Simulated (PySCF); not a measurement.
4-fluorophenylboronic acid, C6H6BFO2.
Atom-mapped SMILES: `[OH:1][B:2]([OH:3])[c:4]1[cH:5][cH:6][c:7]([F:8])[cH:9][cH:10]1` (hydrogens: H11 on O1; H12 on O3; H13 on C5; H14 on C6; H15 on C9; H16 on C10)

Level of theory: PBE0-D3(BJ)/def2-SVP geometry optimisation, gas phase in PySCF 2.14.0.

Question: Give the optimised bond lengths and angles.

Answer: 
| bond | length (Å) |
| --- | --- |
| O1–B2, B2–O3 | 1.366 |
| B2–C4 | 1.562 |
| C4–C5, C4–C10 | 1.403 |
| C5–C6, C9–C10 | 1.392 |
| C6–C7, C7–C9 | 1.390 |
| C7–F8 | 1.332 |
| O1–H11, O3–H12 | 0.961 |
| C5–H13, C10–H16 | 1.093 |
| C6–H14, C9–H15 | 1.092 |

Bonds in one row agree within 0.01 Å and their mean is given. A selection of angles:
| angle | degrees |
| --- | --- |
| O1–B2–O3 | 124.0 |
| O1–B2–C4 | 118.0 |
| B2–C4–C5 | 121.0 |
| C5–C4–C10 | 118.0 |
| C4–C5–C6 | 121.5 |
| C5–C6–C7 | 118.6 |
| C6–C7–F8 | 119.1 |
| C6–C7–C9 | 121.8 |
| H11–O1–B2 | 115.6 |
| H12–O3–B2 | 115.6 |

Torsions: O1–B2–C4–C5 180° (antiperiplanar); H11–O1–B2–O3 0° (synperiplanar); H12–O3–B2–O1 0° (synperiplanar).

Of the pairs four or more bonds apart, O1···H16 is among the closest relative to their van der Waals radii: 2.56 Å, 94 % of the sum of Bondi's values. The 6-membered ring C4–C5–C6–C7–C9–C10 has internal angles of 118.0° to 121.8°; it is planar, 0.00 Å rms from its mean plane, widest ring torsion 0°. B2 (three-coordinate boron) is planar (angles 124.0°, 118.0° and 118.0°, sum 360.0°, 0.00 Å off the plane of its three neighbours). The 10 heavy atoms lie in one plane (0.002 Å rms).

Point group: C2v (every atom within 0.08 Å of its image). PBE0-D3(BJ)/def2-SVP frequencies: not computed here. One conformer, not necessarily the lowest (H–O1–B2–O3 0°, O1–B2–O3–H 0°).

Timing: the PBE0-D3(BJ)/def2-SVP geometry optimisation behind this (16 atoms in its input) took 38 s on one thread of AMD EPYC 9R45, with a peak memory of 0.79 GiB. The host was shared with other jobs.
